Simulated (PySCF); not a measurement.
A PySCF script (with the pyscf-properties extension) for the NMR shieldings of SMILES C(=C)[C@H](C[SiH3])O[SiH2][SeH], C₄H₁₂OSeSi₂, on a GFN2-xTB geometry:

```python
import basis_set_exchange as bse
import numpy as np
from pyscf import gto, dft
from pyscf.prop import nmr

atoms = """
C    -0.491684   -2.745589   -0.816328
C    -0.428541   -1.487196   -1.206625
C    -0.328387   -0.321533   -0.271075
C    -1.623125    0.483803   -0.250851
Si   -1.493703    1.976668    0.928201
O     0.719544    0.531176   -0.677679
Si    2.257223    0.532545   -0.225783
Se    2.293288    0.173988    2.038556
H    -0.585886   -3.556292   -1.518248
H    -0.460893   -3.015124    0.226962
H    -0.453374   -1.216834   -2.253483
H    -0.118012   -0.689063    0.746081
H    -2.433558   -0.181192    0.049186
H    -1.836467    0.817093   -1.267551
H    -0.977712    1.504186    2.214523
H    -0.620083    3.001130    0.360023
H    -2.846179    2.513758    1.092237
H     3.053061   -0.533975   -0.830408
H     2.664385    1.886998   -0.548848
H     3.704956    0.336134    2.208075
"""
names = dict.fromkeys(["C", "Si", "O", "Se", "H"], "pcSseg-1")
basis = {el: gto.basis.parse(bse.get_basis(n, elements=[el], fmt="nwchem")) for el, n in names.items()}
mol = gto.M(atom=atoms, basis=basis, charge=0, verbose=0)
mf = dft.RKS(mol, xc="PBE0")
mf.grids.level = 2
mf.grids.alignment = dft.numint.BLKSIZE   # the property module wants whole blocks of grid points
mf.conv_tol = 1e-9
mf.kernel()

calc = nmr.RKS(mf)   # GIAO
C = mf.mo_coeff
Co = C[:, mf.mo_occ > 0]
resp = mf.gen_response(singlet=True, hermi=2)
def vind(x):   # induced exchange potential for any number of trial vectors
    d = np.einsum("pi,xij,qj->xpq", C, 2 * x.reshape(-1, C.shape[1], Co.shape[1]), Co, optimize=True)
    return np.einsum("xpq,pi,qj->xij", resp(d - d.transpose(0, 2, 1)), C, Co, optimize=True).ravel()
mo1, _ = nmr.rhf.solve_mo1(calc, with_cphf=vind)
sigma = calc.kernel(mo1)
for i, s in enumerate(sigma):   # ppm
    w = np.linalg.eigvalsh((s + s.T) / 2)
    print("%2d %-2s iso %8.1f  s11 %8.1f  s22 %8.1f  s33 %8.1f" % (i, mol.atom_pure_symbol(i), w.mean(), *w))
```

Problem. What are the results?

Solution. 
```
 0 C  iso     65.6  s11    -44.9  s22     78.1  s33    163.7
 1 C  iso     35.2  s11    -83.7  s22     48.8  s33    140.4
 2 C  iso    106.4  s11     88.7  s22    102.0  s33    128.4
 3 C  iso    163.8  s11    140.3  s22    163.2  s33    187.8
 4 Si iso    421.0  s11    392.4  s22    412.3  s33    458.3
 5 O  iso    274.6  s11    221.5  s22    285.5  s33    316.9
 6 Si iso    362.9  s11    323.4  s22    351.7  s33    413.8
 7 Se iso   2246.8  s11   1965.8  s22   2117.9  s33   2656.9
 8 H  iso     26.3  s11     23.5  s22     25.4  s33     30.2
 9 H  iso     26.3  s11     22.4  s22     25.6  s33     30.8
10 H  iso     25.5  s11     22.6  s22     25.3  s33     28.5
11 H  iso     27.6  s11     23.4  s22     28.3  s33     31.1
12 H  iso     30.9  s11     25.9  s22     29.5  s33     37.4
13 H  iso     30.4  s11     26.6  s22     29.1  s33     35.4
14 H  iso     27.8  s11     23.7  s22     28.1  s33     31.5
15 H  iso     27.7  s11     24.3  s22     26.7  s33     31.9
16 H  iso     27.8  s11     24.2  s22     25.2  s33     34.0
17 H  iso     25.6  s11     21.1  s22     24.3  s33     31.6
18 H  iso     26.0  s11     21.6  s22     24.4  s33     32.1
19 H  iso     32.0  s11     22.3  s22     24.8  s33     49.0
```

These numbers come from an equivalent density-fitted implementation of the same equations, which agrees with the script to about 0.01 ppm for H and up to a few tenths of a ppm for heavy atoms, so last digits may differ.

Relativistic effects, spin–orbit coupling among them, are left out; they matter for Se and for the light atoms bonded to it.

Size and cost of the density-fitted run: 234 basis functions, 2.2 min wall time on 1 thread of an Arm Neoverse N1, shared host; peak memory 1.1 GiB.
